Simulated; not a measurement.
The numbers below are computed, except where a source is named.
All-electron atom: Hs15+ in [Rn] 5f7.

Code: a radial shooting solver on a logarithmic mesh with Libxc functionals. Model: scalar-relativistic Kohn-Sham, PBE, spin-unpolarised, spherical densities, point nucleus.

Energy parts (eV):
part                       energy
total                 -1157841.48
kinetic                1507636.79
electron-nucleus      -3035257.89
Hartree                 386759.09
exchange-correlation    -16979.47

Orbitals (lengths in bohr, moments of r in powers of bohr; r(90%) holds 90 % of the orbital's charge):
orbital  occ.  eigenvalue (eV)       <r^4>      <r>  <1/r>  r(90%)
1s          2        -175480.4   7.694e-08  0.01044  173.9  0.0198
2s          2        -35352.35   9.622e-06  0.04387  40.92  0.0693
2p          6        -27144.89  0.00001108  0.04359  29.84  0.0717
3s          2        -9607.408   0.0003416   0.1142  14.66   0.169
3p          6        -7409.280   0.0004872   0.1231  11.65   0.185
3d         10        -6003.246   0.0003889   0.1133  10.55   0.175
4s          2        -2911.398    0.006427   0.2439  6.409   0.349
4p          6        -2199.788     0.01014   0.2717  5.275   0.391
4d         10        -1663.811     0.01231   0.2803  4.735   0.412
4f         14        -1152.127     0.01143   0.2671  4.387   0.407
5s          2        -953.9708     0.09316   0.4823  3.035   0.677
5p          6        -716.4425      0.1618   0.5514  2.521   0.778
5d         10        -519.9137      0.2628   0.6157  2.178   0.882
5f          7        -334.3827      0.5041   0.7077  1.817    1.04
6s          2        -376.4717       1.230   0.9281  1.487    1.29
6p          6        -299.5563       2.251    1.079  1.240    1.50

The highest occupied level is 6p at -299.56 eV. The density falls to 0.001 e/bohr^3 at r = 2.23 bohr. For comparison, the ionisation energy in NIST's Atomic Spectra Database is 351 eV (theoretical). In exact Kohn-Sham theory the highest level is minus the ionisation energy, but local and semilocal functionals leave it too shallow, through self-interaction and a potential that decays too fast; potentials with the right tail come closer. Summed over all electrons, <r^2> = 23.50 bohr^2, which gives a Langevin (diamagnetic) susceptibility term of -18.6 x 10^-6 cm^3/mol.

Beside tabulated values, note that spin-unpolarised runs miss the spin-polarisation part of the exchange energy of open shells, and scalar-relativistic runs lack spin-orbit coupling.

Timing: the run behind this needed 0.25 s of wall time on one thread (processor not recorded).
